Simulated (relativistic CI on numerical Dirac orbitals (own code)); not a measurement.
## Electric-dipole lines of Fm64+

These numbers are calculated, not measured: Dirac-Coulomb-Breit CI, separate exchange-only KLI orbitals for each configuration, a model potential for QED, unscaled Slater integrals (own radial code, finite nucleus).

CI space (outside the closed core [Ar] 3d10): 4s²4p⁶, 4s²4p⁵4d, 4s²4p⁵4f, 4s4p⁶4d, 4s4p⁶4f, 4s²4p⁵5s, 4p⁶4d4f, 4s²4p⁵5p, 4s²4p⁵5d, 4s4p⁶5s, 4s²4p⁵5f, 4s²4p⁵5g, 4s4p⁶5p, 4p⁶4f5s, 4s4p⁶5d, 4s²4p⁵6s, 4s4p⁶5f, 4s²4p⁵6p, 4s4p⁶5g, 4s²4p⁵6d, 4s²4p⁵6f, 4p⁶4d², 4p⁵4d³, 4p⁵4d²4f, 4p⁵4d²5s, 4p⁵4d²5p, 4p⁶4f², 4p⁵4d4f², 4p⁵4f³, 4p⁵4f²5s, 4p⁵4f²5p, 4p⁶4d5s, 4p⁵4d4f5s, 4p⁵4d5s², 4p⁵4d5s5p. Double excitations out of closed p, d and f shells are left out; levels of such configurations are missing from the list, as are those of other unlisted configurations, and high levels can miss mixing partners. These lack a partner that the ground configuration has and come out too high: 4s²4p⁵5d, 4s²4p⁵5f, 4s²4p⁵5g, 4s²4p⁵6s, 4s²4p⁵6p.

```tsv
λ vac (nm)	Lower	Upper	A (s⁻¹)	E lower (eV)	E upper (eV)
0.62244	4s²4p⁶ ¹S0 [1]	4s²4p⁵5d ¹P°1 [52]	6.41e+13	0.00	1991.90
0.66223	4s²4p⁵4d ³P°1 [3]	4s²4p⁵5f ³D2 [68]	3.09e+13	253.65	2125.87
0.66296	4s²4p⁵4d ³D°2 [5]	4s²4p⁵5f ³F3 [70]	4.02e+13	258.37	2128.54
0.66347	4s²4p⁵4d ³F°3 [4]	4s²4p⁵5f ³G4 [66]	5.02e+13	255.96	2124.69
0.69119	4s²4p⁵4d ³F°4 [6]	4s²4p⁵5f ³G5 [71]	5.55e+13	344.02	2137.81
0.69163	4s²4p⁵4d ¹D°2 [7]	4s²4p⁵5f ¹F3 [73]	4.61e+13	348.06	2140.71
0.69211	4s²4p⁵4d ³F°3 [21]	4s²4p⁵5f ³G4 [300]	5.55e+13	831.39	2622.79
0.69388	4s²4p⁵4d ³D°3 [8]	4s²4p⁵5f ³F4 [74]	4.90e+13	356.22	2143.04
0.70618	4s²4p⁵4d ¹P°1 [9]	4s²4p⁵5f ¹D2 [72]	4.37e+13	383.55	2139.25
0.77981	4s²4p⁵4f ³D1 [10]	4s²4p⁵5g ³F°2 [93]	8.02e+13	640.83	2230.75
0.78183	4s²4p⁵4f ³D2 [12]	4s²4p⁵5g ³F°3 [97]	7.30e+13	650.03	2235.84
0.78218	4s²4p⁵4f ³G4 [11]	4s²4p⁵5g ³H°5 [96]	9.55e+13	649.70	2234.80
0.78250	4s²4p⁵4f ³F3 [13]	4s²4p⁵5g ³G°4 [100]	8.49e+13	655.01	2239.47
0.79303	4s²4p⁵4f ³G5 [14]	4s²4p⁵5g ³H°6 [99]	9.75e+13	675.01	2238.44
0.79307	4s²4p⁵4f ¹F3 [15]	4s²4p⁵5g ¹G°4 [102]	8.99e+13	679.94	2243.28
0.79453	4s²4p⁵4f ³F4 [16]	4s²4p⁵5g ³G°5 [104]	9.17e+13	685.68	2246.16
0.79524	4s²4p⁵4f ¹D2 [17]	4s²4p⁵5g ¹F°3 [103]	8.53e+13	686.59	2245.67
0.81775	4s²4p⁶ ¹S0 [1]	4s²4p⁵5s ¹P°1 [35]	2.68e+13	0.00	1516.16
1.6270	4s²4p⁶ ¹S0 [1]	4s²4p⁵4d ³D°1 [19]	1.69e+13	0.00	762.04
1.7969	4s²4p⁵4d ¹D°2 [7]	4s4p⁶4d ¹D2 [25]	6.18e+12	348.06	1038.07
1.8148	4s²4p⁵4d ³F°3 [4]	4s4p⁶4d ³D2 [23]	1.05e+13	255.96	939.12
1.8185	4s²4p⁵4f ³G5 [14]	4s4p⁶4f ³F°4 [32]	9.56e+12	675.01	1356.80
1.8193	4s²4p⁵4f ³G4 [11]	4s4p⁶4f ³F°3 [31]	9.80e+12	649.70	1331.18
1.8205	4s²4p⁵4d ³F°4 [6]	4s4p⁶4d ³D3 [24]	9.39e+12	344.02	1025.06
1.8223	4s²4p⁵4d ³P°1 [3]	4s4p⁶4d ³D1 [22]	6.85e+12	253.65	934.02
1.8537	4s²4p⁵4d ³D°3 [8]	4s4p⁶4d ³D3 [24]	4.15e+12	356.22	1025.06
2.9374	4p⁶4d² ³F2 [42]	4p⁶4d4f ³G°3 [115]	5.75e+12	1874.19	2296.27
3.1489	4s²4p⁵4d ³F°3 [4]	4s²4p⁵4f ³G4 [11]	1.30e+12	255.96	649.70
3.2325	4s²4p⁶ ¹S0 [1]	4s²4p⁵4d ¹P°1 [9]	3.34e+12	0.00	383.55
3.7459	4s²4p⁵4d ³F°4 [6]	4s²4p⁵4f ³G5 [14]	8.35e+11	344.02	675.01
```

Terms are leading LS components. Brackets give the number of a level in order of energy, since labels repeat. The list gives strong lines, with weight on those to low levels, without lines whose two gauges differ by over a factor of 2.5, among the lowest 400 of 2891 levels, so that lines to higher ones, which can be the strongest, are missing. Levels whose partners in the same complex of configurations lie outside the list can be far off, and so can their lines. Rates are taken at the computed energies, electric ones in the length gauge.

At this charge energies of transitions that change n are usually good to better than 1 %, and those within a shell (Δn = 0) to a few per cent.

LS names give the leading component of a level, which can be under half, so a name can repeat, a term be missing and a line seem to break the LS rules.

The calculation behind this took 4.5 s of wall time on one thread of Arm Neoverse V2. The host was shared, so the time is rough.
